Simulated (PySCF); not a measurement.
Cartesian coordinates in Å; atom numbers follow the order of the lines, from 1:
```xyz
17

C     3.776    0.107    1.285
C     2.610    0.024    0.430
C     1.626   -0.050   -0.281
P     0.232   -0.229   -1.337
Se    0.109   -1.970   -2.489
C    -1.174    0.052   -0.244
C    -2.365   -0.634   -0.290
C    -3.299   -0.166    0.672
C    -2.798    0.864    1.426
S    -1.192    1.268    0.983
H     4.457    0.901    0.943
H     3.483    0.331    2.323
H     4.328   -0.845    1.282
H     0.313    0.977   -2.088
H    -2.532   -1.449   -0.997
H    -4.300   -0.577    0.804
H    -3.290    1.404    2.235
```

Geometry: PBE0-D3(BJ)/def2-SVP; GIAO shifts from PySCF 2.14, gas phase, non-relativistic, averaged over equivalent atoms.

At KT3/pcSseg-1 (243 basis functions, 78 s wall time on 1 thread of an Arm Neoverse V1, shared host):
| atoms | δ (ppm) |
| --- | --- |
| C7 | 131.5 |
| C9 | 128.2 |
| C6 | 126.7 |
| C8 | 120.2 |
| C2 | 97.9 |
| C3 | 69.4 |
| C1 | 7.3 |
| P4 | -43.2 |
| Se5 | -413.0 |
| S10 | 221.6 |
| H14 | 8.92 |
| H15 | 7.85 |
| H17 | 7.33 |
| H16 | 7.00 |
| H11/H12/H13 | 2.17 |

Scale: 13C (182.31 ppm) and 1H (31.32 ppm) vs TMS; 31P (332.35 ppm) vs H3PO4; Me2Se for 77Se (1679.24 ppm); CS2 for 33S (516.28 ppm) (reference shieldings calculated alike).

Q: What do these become at PBE0/pcSseg-1?

A: 
```json
{"atoms": "C7", "δ at PBE0/pcSseg-1": "145.8", "change": "+14.3"}
{"atoms": "C9", "δ at PBE0/pcSseg-1": "142.7", "change": "+14.5"}
{"atoms": "C6", "δ at PBE0/pcSseg-1": "139.8", "change": "+13.1"}
{"atoms": "C8", "δ at PBE0/pcSseg-1": "132.1", "change": "+11.9"}
{"atoms": "C2", "δ at PBE0/pcSseg-1": "110.4", "change": "+12.5"}
{"atoms": "C3", "δ at PBE0/pcSseg-1": "77.6", "change": "+8.2"}
{"atoms": "C1", "δ at PBE0/pcSseg-1": "5.7", "change": "-1.6"}
{"atoms": "P4", "δ at PBE0/pcSseg-1": "-43.9", "change": "-0.7"}
{"atoms": "Se5", "δ at PBE0/pcSseg-1": "-401.6", "change": "+11.4"}
{"atoms": "S10", "δ at PBE0/pcSseg-1": "233.5", "change": "+11.9"}
{"atoms": "H14", "δ at PBE0/pcSseg-1": "8.56", "change": "-0.36"}
{"atoms": "H15", "δ at PBE0/pcSseg-1": "8.09", "change": "+0.24"}
{"atoms": "H17", "δ at PBE0/pcSseg-1": "7.59", "change": "+0.26"}
{"atoms": "H16", "δ at PBE0/pcSseg-1": "7.20", "change": "+0.20"}
{"atoms": "H11/H12/H13", "δ at PBE0/pcSseg-1": "2.10", "change": "-0.07"}
```

Chemical shifts δ = σref − σ; 13C (σ = 184.41 ppm), 1H (σ = 31.27 ppm) vs TMS; H3PO4 for 31P (σ = 310.13 ppm); 77Se (σ = 1769.71 ppm) against Me2Se; 33S (σ = 495.66 ppm) vs CS2, all at this level.

The largest change is at C9 (aromatic CH next to the ring sulfur). Cost: 243 basis functions, 72 s wall time on 1 thread of an Arm Neoverse V1, shared host. The order of the carbon signals is the same at both levels.

Relativistic effects, spin–orbit coupling among them, are left out; they matter for Se and for the light atoms bonded to it. Experimental scales use liquid or dissolved standards, which lie at an offset from isolated H3PO4.
